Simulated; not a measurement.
The gradient vanishes at this geometry of WOF4 (point group C2v).

```xyz
6

W      0.0973     0.0000     0.0000
O      1.8030    -0.0004     0.0000
F      0.5419     1.8542     0.0000
F     -1.4914     1.1062     0.0000
F     -1.4919    -1.1056     0.0000
F      0.5411    -1.8545     0.0000
```
Charge 0, spin multiplicity 1.

### Question
Is this stationary point a minimum or a saddle point for PBE0/def2-TZVP with def2 ECPs, restricted? Give the evidence from the Hessian.

### Answer
Saddle of order 2, 377i, 288i cm⁻¹. Harmonic wavenumbers (cm⁻¹): 377i, 288i, 115, 346, 391, 451 (the lowest ones). The lowest imaginary mode moves mainly O2, F3, F6. Stepping along it and relaxing lowers the energy by 166.9 kcal/mol: the bonds are kept, in a shape that is square pyramidal, O at the apex (that point against this one: F–W 1.85 against 1.91/1.94 Å; sorted bond angles differing by up to 52°), and the point group is then C4v (minimum). Spin–orbit coupling is left out, which matters for heavy atoms.
